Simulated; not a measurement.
Two structures of CH₇BO₃, singlet, reached by relaxing down either side of one saddle point (PBE0-D4/def2-TZVP). Energies are electronic, without zero-point energy. Program: an electronic-structure code. Basis: def2-TZVPP and def2-QZVPP. Cores are frozen in the correlated methods. Extrapolation: Hartree–Fock as exp(−7.88 √X), correlation as X^−2.97. First:

```
atom    x (Å)    y (Å)    z (Å)
  B1   0.1413  -1.3853   0.4837
  O2   1.4809  -1.2984   0.2283
  O3  -0.3591  -0.9290   1.6703
  O4  -0.6962  -1.9314  -0.4465
  H5   0.7637   1.4279  -0.6420
  C6  -0.1980   1.9396  -0.6766
  H7   1.7075  -1.6529  -0.6341
  H8   0.3253  -0.5639   2.2351
  H9  -1.6101  -1.9356  -0.1544
 H10  -0.0442   3.0117  -0.5552
 H11  -0.6773   1.7476  -1.6363
 H12  -0.8336   1.5697   0.1276
```

Second:

B1  (-0.724, -0.221, 0.583)
O2  (2.450, -0.544, -1.227)
O3  (-1.644, -0.517, 1.550)
O4  (-0.033, -1.286, 0.062)
H5  (2.264, -0.598, -2.166)
C6  (-0.442, 1.216, 0.028)
H7  (1.664, -0.908, -0.796)
H8  (-2.101, 0.253, 1.891)
H9  (-0.290, -2.120, 0.468)
H10  (0.583, 1.307, -0.338)
H11  (-1.105, 1.417, -0.821)
H12  (-0.621, 2.001, 0.766)
(Å)

Problem. Which bonds change from the first to the second?

Solution. BH₃O₃ ([OH][B]([OH])[OH]) + CH₄ → CH₅BO₂ ([CH3][B]([OH])[OH]) + H₂O; bonds formed: B1–C6, O2–H5; bonds broken: B1–O2, H5–C6.

Problem. Give the saddle point's structure and its height above each. (An estimate is asked for; the value comes from the calculation.)

Solution. The calculation gives: 290.1 kJ/mol above the first and 186.5 kJ/mol above the second (CCSD(T) at an estimated basis limit (MP2 extrapolated from triple and quadruple zeta, plus CCSD(T) − MP2 in triple zeta)).
```xyz
12
angstrom
B -0.0959 -0.4824 0.2378
O 1.4582 -0.6141 -0.1098
O -0.3552 -0.5263 1.6036
O -0.8403 -1.3368 -0.5787
H 0.8856 0.3725 -0.4906
C -0.2425 1.2201 -0.4204
H 1.5357 -1.2792 -0.8040
H 0.3392 -0.1413 2.1387
H -1.4140 -1.8912 -0.0465
H 0.2006 2.0309 0.1626
H -0.1608 1.4457 -1.4891
H -1.3104 1.2022 -0.2037
```

The T1 diagnostic stays at or below 0.012.

Labels in which every atom is bracketed show which atoms are joined, not bond orders.

For scale, one of the runs: CCSD(T)/def2-TZVPP, 253 basis functions, launched by `dft run in.yaml --threads 8 --pin off --events-out ev --progress --plain --max-ram 19148MiB`. The run took 29 s on 8 CPU threads of an AMD EPYC 9R45 (shared host), with 6.2 GiB of host memory at its peak.
